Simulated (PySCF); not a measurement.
C2H8FGaO, neutral, multiplicity 1. Atoms are numbered in the order given.

```xyz
13

Ga     0.1074     0.2220     0.0727
F      0.9849    -0.7990    -1.1651
C      0.7358    -0.1661     1.8921
H      1.1245    -1.1936     1.9631
H     -0.0654    -0.0371     2.6367
H      1.5541     0.5167     2.1691
C     -0.7370     1.7888    -0.7361
H     -1.4400     2.2795    -0.0466
H     -1.2828     1.4934    -1.6443
H      0.0284     2.5260    -1.0242
O     -1.2794    -1.4057    -0.2843
H     -1.2833    -2.0559     0.4293
H     -0.5869    -1.7101    -0.9121
```

Coordinates come from a PBE0-D3(BJ)/def2-SVP optimisation.

Computed with PBE0-D3(BJ)/def2-SVP (PySCF 2.14.0).

Frequencies are harmonic and unscaled.

```json
[
 {"mode": "1", "ν (cm⁻¹)": "49", "IR (km/mol)": "0.0", "moving atoms (share of kinetic energy)": "H 98 %"},
 {"mode": "2", "ν (cm⁻¹)": "69", "IR (km/mol)": "0.0", "moving atoms (share of kinetic energy)": "H 97 %"},
 {"mode": "3", "ν (cm⁻¹)": "123", "IR (km/mol)": "2.0", "moving atoms (share of kinetic energy)": "O 40 %, C 25 %, H 23 %"},
 {"mode": "4", "ν (cm⁻¹)": "142", "IR (km/mol)": "2.7", "moving atoms (share of kinetic energy)": "C 50 %, H 33 %, Ga 10 %"},
 {"mode": "5", "ν (cm⁻¹)": "149", "IR (km/mol)": "0.8", "moving atoms (share of kinetic energy)": "C 31 %, H 28 %, Ga 26 %, O 14 %"},
 {"mode": "6", "ν (cm⁻¹)": "179", "IR (km/mol)": "11.1", "moving atoms (share of kinetic energy)": "F 46 %, C 20 %, H 18 %, Ga 15 %"},
 {"mode": "7", "ν (cm⁻¹)": "224", "IR (km/mol)": "67.7", "moving atoms (share of kinetic energy)": "F 47 %, Ga 20 %, O 18 %, H 12 %"},
 {"mode": "8", "ν (cm⁻¹)": "282", "IR (km/mol)": "10.1", "moving atoms (share of kinetic energy)": "O 76 %, Ga 12 %"},
 {"mode": "9", "ν (cm⁻¹)": "365", "IR (km/mol)": "79.3", "moving atoms (share of kinetic energy)": "H 94 %"},
 {"mode": "10", "ν (cm⁻¹)": "541", "IR (km/mol)": "73.8", "moving atoms (share of kinetic energy)": "H 63 %, C 27 %"},
 {"mode": "11", "ν (cm⁻¹)": "548", "IR (km/mol)": "83.0", "moving atoms (share of kinetic energy)": "C 49 %, H 43 %"},
 {"mode": "12", "ν (cm⁻¹)": "594", "IR (km/mol)": "89.8", "moving atoms (share of kinetic energy)": "F 74 %, Ga 17 %"},
 {"mode": "13", "ν (cm⁻¹)": "613", "IR (km/mol)": "42.6", "moving atoms (share of kinetic energy)": "C 52 %, H 24 %, Ga 24 %"},
 {"mode": "14", "ν (cm⁻¹)": "679", "IR (km/mol)": "16.5", "moving atoms (share of kinetic energy)": "H 81 %, C 17 %"},
 {"mode": "15", "ν (cm⁻¹)": "700", "IR (km/mol)": "62.2", "moving atoms (share of kinetic energy)": "H 79 %, C 17 %"},
 {"mode": "16", "ν (cm⁻¹)": "731", "IR (km/mol)": "22.3", "moving atoms (share of kinetic energy)": "H 77 %, C 18 %"},
 {"mode": "17", "ν (cm⁻¹)": "752", "IR (km/mol)": "118.5", "moving atoms (share of kinetic energy)": "H 80 %, C 18 %"},
 {"mode": "18", "ν (cm⁻¹)": "814", "IR (km/mol)": "166.2", "moving atoms (share of kinetic energy)": "H 83 %"},
 {"mode": "19", "ν (cm⁻¹)": "1222", "IR (km/mol)": "10.1", "moving atoms (share of kinetic energy)": "H 80 %, C 20 %"},
 {"mode": "20", "ν (cm⁻¹)": "1222", "IR (km/mol)": "20.9", "moving atoms (share of kinetic energy)": "H 79 %, C 21 %"},
 {"mode": "21", "ν (cm⁻¹)": "1426", "IR (km/mol)": "1.2", "moving atoms (share of kinetic energy)": "H 95 %"},
 {"mode": "22", "ν (cm⁻¹)": "1429", "IR (km/mol)": "0.2", "moving atoms (share of kinetic energy)": "H 95 %"},
 {"mode": "23", "ν (cm⁻¹)": "1433", "IR (km/mol)": "3.8", "moving atoms (share of kinetic energy)": "H 96 %"},
 {"mode": "24", "ν (cm⁻¹)": "1437", "IR (km/mol)": "4.8", "moving atoms (share of kinetic energy)": "H 96 %"},
 {"mode": "25", "ν (cm⁻¹)": "1622", "IR (km/mol)": "64.9", "moving atoms (share of kinetic energy)": "H 94 %"},
 {"mode": "26", "ν (cm⁻¹)": "3055", "IR (km/mol)": "6.5", "moving atoms (share of kinetic energy)": "H 97 %"},
 {"mode": "27", "ν (cm⁻¹)": "3061", "IR (km/mol)": "3.9", "moving atoms (share of kinetic energy)": "H 97 %"},
 {"mode": "28", "ν (cm⁻¹)": "3159", "IR (km/mol)": "5.1", "moving atoms (share of kinetic energy)": "H 91 %, C 9 %"},
 {"mode": "29", "ν (cm⁻¹)": "3165", "IR (km/mol)": "7.3", "moving atoms (share of kinetic energy)": "H 91 %, C 9 %"},
 {"mode": "30", "ν (cm⁻¹)": "3166", "IR (km/mol)": "5.2", "moving atoms (share of kinetic energy)": "H 91 %, C 9 %"},
 {"mode": "31", "ν (cm⁻¹)": "3176", "IR (km/mol)": "5.0", "moving atoms (share of kinetic energy)": "H 91 %, C 9 %"},
 {"mode": "32", "ν (cm⁻¹)": "3581", "IR (km/mol)": "178.1", "moving atoms (share of kinetic energy)": "H 95 %"},
 {"mode": "33", "ν (cm⁻¹)": "3895", "IR (km/mol)": "103.4", "moving atoms (share of kinetic energy)": "H 94 %"}
]
```
